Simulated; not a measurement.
Program: an electronic-structure code. Geometries: PBE0-D4/def2-TZVP. ΔE: electronic, gas phase. CBS: MP2 limit from def2 TZ/QZ plus the TZ coupled-cluster correction, frozen cores. DFT in def2-TZVPP. B3LYP here is the variant with VWN-RPA as its local correlation; programs differ in this. One conformer a species, not always the lowest.

Reaction (cleavage of the Si–B bond): `C[SiH](Cl)B[SiH3]` + `FC1NCO1` → `FC1OCN1[SiH3]` + `B[SiH](C)Cl`

Is it downhill or uphill in electronic energy at CCSD(T)/CBS, and by how much? (Best estimate.)

Computed: Downhill: ΔE = -13.1 kcal/mol.

What do these levels give: B3LYP-D4, B2PLYP, r2SCAN, HF/def2-TZVPP, SCS-MP2/def2-TZVPP, HF/def2-QZVPP? (Best estimate.)

The calculation gave: B3LYP-D4 -13.4, B2PLYP -14.2, r2SCAN -11.7, HF/def2-TZVPP -16.5, SCS-MP2/def2-TZVPP -15.7, HF/def2-QZVPP -16.9 kcal/mol.

Largest T1 diagnostic among the species: 0.012.

From PBE to PBE0 (25 % exact exchange), in def2-TZVPP and without D4, ΔE moves by −1.1 kcal/mol. In def2-TZVPP, CCSD(T) changes the Hartree–Fock value by +3.6 kcal/mol (the triples alone add +0.3 kcal/mol) and MP2 changes it by +1.2 kcal/mol.

Wall times of runs on species here (9 to 13 atoms): PBE0-D4/def2-TZVPP single point (4 runs), 3.9 to 5 s each; CCSD(T)/def2-TZVPP single point (4 runs), 1.8 to 6 min each. They ran on 2 to 4 threads of Arm Neoverse V1 or Arm Neoverse V2. The hosts were shared, and the program was a development build.
